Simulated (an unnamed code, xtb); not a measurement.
# C5H3PS: 4 structures ranked

4 gas-phase structures of C5H3PS, from a drawn sample of its isomers (lower ones may exist). Each was relaxed with GFN2-xTB:

A. `P#Cc1ccsc1`, a singlet
B. `C#CC1=PC=CS1`, a singlet
C. `P#Cc1cccs1`, a singlet
D. `C#CC1=CP=CS1`, a singlet

Which do you expect lowest at r2SCAN-D4/def2-SVP, and how would the others follow?

Calculated order at r2SCAN-D4/def2-SVP: C (0.0), A (1.8), B (20.9), D (22.1) kcal/mol.

Energies above the lowest of each column, in kcal/mol; the last columns are at B3LYP/def2-SVP geometries and were run for some of them only (a dash: not run or not comparable):

```csv
structure,GFN2-xTB,HF/STO-3G,r2SCAN-D4/def2-SVP,B3LYP/def2-SVP,CCSD(T)/def2-SVP + ΔMP2/def2-TZVPP
C,0.0,0.0,0.0,0.0,0.0
A,1.8,1.4,1.8,1.5,0.3
B,18.1,7.1,20.9,20.1,18.2
D,18.6,9.6,22.1,–,–
```

Every level run on C puts it lowest or level with the lowest. Frequencies (GFN2-xTB) were run for A, B, C alone. The ΔMP2 step shifts differences by up to 3.4 kcal/mol, which makes them less sure. ΔMP2 is the change of the MP2 energy from the smaller to the larger basis.

Over these structures GFN2-xTB departs from r2SCAN-D4/def2-SVP by 1.6 kcal/mol on average once a common shift is removed. The r2SCAN-D4/def2-SVP energy: about 3.3 s on a shared host (unnamed code).

Hardware used for the timed runs behind this: 2 threads of Intel Xeon at 2.7 GHz. The machines were shared, and the unnamed code was a development build.
